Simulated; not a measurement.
Dispersion coefficients C6 (hartree bohr^6) between ground-configuration atoms and ions, from the Casimir-Polder integral (3/pi) of alpha_A(iw) alpha_B(iw). Calculated with a radial shooting solver on a logarithmic mesh with Libxc functionals: scalar-relativistic Kohn-Sham, LDA (Slater exchange, Perdew-Wang correlation), spin-polarised, spherical densities, finite nucleus; open shells are filled with parallel spins first (spin-orbit coupling, left out, can overturn this in heavy ions); Fermi nuclear charge, rms radius of each element as measured or else 0.836 A^(1/3) + 0.57 fm. Response by self-consistent Sternheimer equations with the Hartree and adiabatic LDA kernel, the relativistic mass of each level held fixed and spin-orbit coupling left out. For heavy and open-shell atoms this level of theory can miss by tens of per cent.

\begin{tabular}{lrrrrrrrr}
C6 & Pt & Au+ & Hg2+ & Tl3+ & Pb4+ & Bi5+ & At7+ & Rn8+ \\ \hline
Pt & 363.8 &  &  &  &  &  &  &  \\
Au+ & 189.2 & 106.7 &  &  &  &  &  &  \\
Hg2+ & 127.1 & 74.81 & 53.77 &  &  &  &  &  \\
Tl3+ & 92.37 & 56.03 & 40.98 & 31.65 &  &  &  &  \\
Pb4+ & 70.66 & 43.81 & 32.47 & 25.33 & 20.44 &  &  &  \\
Bi5+ & 56.04 & 35.32 & 26.45 & 20.80 & 16.90 & 14.05 &  &  \\
At7+ & 37.96 & 24.49 & 18.62 & 14.82 & 12.17 & 10.21 & 7.518 &  \\
Rn8+ & 32.09 & 20.88 & 15.96 & 12.77 & 10.53 & 8.860 & 6.565 & 5.746 \\
\end{tabular}

Static polarisabilities (bohr^3): Pt ([Xe] 4f14 5d9 6s1) 37.72, Au+ ([Xe] 4f14 5d10) 14.24, Hg2+ ([Xe] 4f14 5d10) 8.161, Tl3+ ([Xe] 4f14 5d10) 5.379, Pb4+ ([Xe] 4f14 5d10) 3.849, Bi5+ ([Xe] 4f14 5d10) 2.907, At7+ ([Xe] 4f14 5d10) 1.843, Rn8+ ([Xe] 4f14 5d10) 1.522. The combination rule 2 Ca Cb / ((alpha_b/alpha_a) Ca + (alpha_a/alpha_b) Cb) gives 20.64 for Bi5+-Tl3+, against 20.80 from the integral.

Timing: 8 timed runs behind this took 1.7 to 2 s of wall time each (median 1.7 s), on one thread (processor not recorded).
